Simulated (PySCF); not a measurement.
PySCF 2.14 output of an unrestricted PBE0 calculation on a single atom or ion in cc-pVDZ-X2C (9s8p6d4f1g, 100 functions), with the spin-free X2C one-electron Hamiltonian (Gaussian nucleus):

```
SCF conv_tol = 1e-09
number electrons alpha = 51  beta = 48
    C. Adamo and V. Barone.,  J. Chem. Phys. 110, 6158 (1999)
    M. Ernzerhof and G. E. Scuseria.,  J. Chem. Phys. 110, 5029 (1999)
cycle= 1 E= -35644.9490561739  delta_E= -0.0148  |g|= 0.0991  |ddm|= 0.261
cycle= 2 E= -35644.9482188666  delta_E= 0.000837  |g|= 0.128  |ddm|= 0.136
cycle= 3 E= -35644.9502147596  delta_E= -0.002  |g|= 0.0074  |ddm|= 0.0722
cycle= 4 E= -35644.9502423195  delta_E= -2.76e-05  |g|= 0.00132  |ddm|= 0.0291
cycle= 5 E= -35644.9502570831  delta_E= -1.48e-05  |g|= 0.000741  |ddm|= 0.0308
cycle= 6 E= -35644.9502633689  delta_E= -6.29e-06  |g|= 6.73e-05  |ddm|= 0.0349
cycle= 7 E= -35644.9502633978  delta_E= -2.89e-08  |g|= 8.81e-06  |ddm|= 0.00266
cycle= 8 E= -35644.9502633979  delta_E= -1.24e-10  |g|= 8.51e-07  |ddm|= 0.000154
converged SCF energy = -35644.9502633979  <S^2> = 3.750366  2S+1 = 4.000183
```

The run itself started from symmetry-adapted Hartree-Fock orbitals and held the occupation by maximum overlap, on a logarithmic radial grid, so the iterations belong to that start.

Problem. Which element, charge and spin multiplicity is this?

Solution. Md(2+) (mendelevium, charge +2), multiplicity 4; the state was [Rn] 5f12 7s1, one real determinant (an excited configuration).

⟨L²⟩ = 24.06 against 30 for a pure H term, so this real determinant mixes terms. Spin-orbit coupling, absent here, splits the open shell strongly.
